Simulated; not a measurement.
## One step, several reactants

Β-hydrogen elimination: in every member these bonds form or tighten: H–Si; these break or loosen: C–H, C–Si. Only the spectator groups change.

Gas-phase electronic energies, without zero-point energy, by CCSD(T) at an estimated basis limit (MP2 extrapolated from triple and quadruple zeta, plus CCSD(T) − MP2 in triple zeta); the program, def2-TZVPP and QZVPP, frozen cores, on PBE0-D4/def2-TZVP structures. Extrapolation: Hartree–Fock as exp(−7.88 √X), correlation as X^−2.97. All energies, in kJ/mol, count from the reactant; the end structure is reached by relaxing down from the saddle. Brackets give SMILES, or, where every atom is bracketed, only which atoms are joined. Steps whose reference was doubtful or whose search ended elsewhere are left out.

| reactants | products | saddle | end structure | saddle by PBE0-D4/TZ |
| --- | --- | --- | --- | --- |
| C₂H₆F₂Si (CC[SiH](F)F) | SiH₂F₂ ([F][SiH2][F]) + C₂H₄ (C=C) | 350.2 | 140.7 | 332.3 |
| C₂H₈Si (CC[SiH3]) | C₂H₄ (C=C) + SiH₄ | 348.7 | 129.5 | 334.2 |
| C₂H₈OSi (CC[SiH2]O) | SiH₄O ([OH][SiH3]) + C₂H₄ (C=C) | 304.4 | 135.0 | 288.9 |
| C₂H₁₀Si₂ (CC[SiH2][SiH3]) | Si₂H₆ ([SiH3][SiH3]) + C₂H₄ (C=C) | 341.6 | 128.0 | 328.6 |
| C₃H₁₀Si (CC(C)[SiH3]) | C₃H₆ (C=CC) + SiH₄ | ? | 113.8 | 331.5 |

(1) Fit a straight line of the saddle against the PBE0-D4 saddle to the 4 complete rows, and use it to predict the missing value.

(2) How do the PBE0-D4 saddles lie against the coupled-cluster estimate?

The T1 diagnostic stays at or below 0.017.

For scale, one of the runs: CCSD(T)/def2-TZVPP, 286 basis functions, launched by `dft run in.yaml --threads 8 --pin off --events-out ev --progress --plain --max-ram 19148MiB`. Hardware: 8 CPU threads of an Intel Xeon Platinum 8488C, shared host. Wall time 48 s; peak host memory 8.2 GiB.

Results:

(1) Means: x̄ = 321.0, ȳ = 336.2. Σ(x − x̄)(y − ȳ) = 1385 and Σ(x − x̄)² = 1390, so the slope is 0.996 (correlation 1.00). For x = 331.5: y = 336.2 + 0.996 × (331.5 − (321.0)) = 346.7 kJ/mol. The calculation gives 347.7 kJ/mol, so the line misses by 1.0 kJ/mol.



(2) All lower, by 13.0 to 17.9 kJ/mol.
